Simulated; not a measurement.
Numerical settings for the californium ion Cf3+, [Rn] 5f9. All-electron calculation, non-relativistic Kohn-Sham, PBEsol, spin-polarised, spherical densities, point nucleus; open shells are filled with parallel spins first (spin-orbit coupling, left out, can overturn this in heavy ions); relativity is left out, which matters for an element this heavy. Program: a radial shooting solver on a logarithmic mesh with Libxc functionals. The defaults (mesh step 0.008 in ln r, mesh end at 40 bohr or more with all orbitals vanishing there, Anderson mixing 0.5 over 9 steps, residual threshold near 1e-9 with the energy settled to 1e-9 hartree or 1e-11 of itself, here a cap of 60 iterations) give E = -29814.805 hartree and 5f at -38.865 eV in 15 iterations. Run on one thread of a shared host, so times are rough (Arm Neoverse N1): 0.35 s of CPU time, 0.35 s wall, 15 iterations on 2546 mesh points. One setting is changed at a time: mesh step in ln r 0.02; mesh step in ln r 0.03; mesh step in ln r 0.05; mesh end (bohr) 20; mesh end (bohr) 2; residual threshold 0.1; residual threshold 1e-13; mixing 1; linear mixing, mixing 0.5; linear mixing, mixing 1; mixing history 20; iteration cap 8. Which runs fail to converge, and which converge to a wrong energy?

Answer. Not converged within the cap: linear mixing, mixing 1; iteration cap 8. Settled on a wrong energy, with an occupied level pushed above zero by the early mesh end: mesh end (bohr) 2 (+12 hartree). Apart from these: no run marked as converged misses the energy by more than 1 mhartree.
